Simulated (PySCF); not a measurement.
Finite-field polarisability of Ti⁺ (titanium, charge +1)

[Ar] 3d2 4s1, high-spin 4F determinant. Calculation: PySCF 2.14, in aug-cc-pVDZ (7s6p4d2f, 59 functions); no relativity, point nucleus. Frozen: [Ar]. Energy changes in a uniform field (μhartree):

| axis | F (au) | HF | MP2 | CCSD | CCSD(T) |
| --- | --- | --- | --- | --- | --- |
| x | 0.0018 | -103.433 | -98.902 | -98.447 | -98.446 |
| x | 0.0036 | -413.778 | -395.777 | -394.250 | -394.273 |
| y | 0.0018 | -103.433 | -98.902 | -98.447 | -98.446 |
| y | 0.0036 | -413.778 | -395.777 | -394.250 | -394.273 |
| z | 0.0018 | -103.407 | -98.871 | -98.389 | -98.386 |
| z | 0.0036 | -413.361 | -395.287 | -393.353 | -393.341 |

(1) Derive α along x at CCSD(T) from the two fields.

(2) And the mean polarisability at each level?

A double-zeta set is small for polarisabilities.

Results:

(1) With ΔE = −αF²/2 − γF⁴/24, α = −(16 ΔE(F) − ΔE(2F))/(6F²) = 60.74 bohr³.

(2) HF 63.85, MP2 61.04, CCSD 60.75, CCSD(T) 60.74 bohr³.
